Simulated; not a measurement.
Q: The tennessine ion Ts5+ is in [Rn] 5f14 6d10 7s2. All-electron calculation, scalar-relativistic Kohn-Sham, LDA (Slater exchange, Perdew-Wang correlation), spin-polarised, spherical densities, finite nucleus; Fermi nuclear charge, rms radius of each element as measured or else 0.836 A^(1/3) + 0.57 fm. Program: a radial shooting solver on a logarithmic mesh with Libxc functionals. Open shells are filled with parallel spins first. One electron is removed from 7s, 5f, 6p, 6d in turn, with full relaxation. Which removal costs least, and what does each cost?

A: 7s 78.330 eV; 6d 88.677 eV; 6p 162.66 eV; 5f 203.76 eV. The 7s electron leaves first.

Time and hardware: 5 timed runs behind this took 0.29 to 0.33 s of wall time each (median 0.29 s), on one thread (processor not recorded).
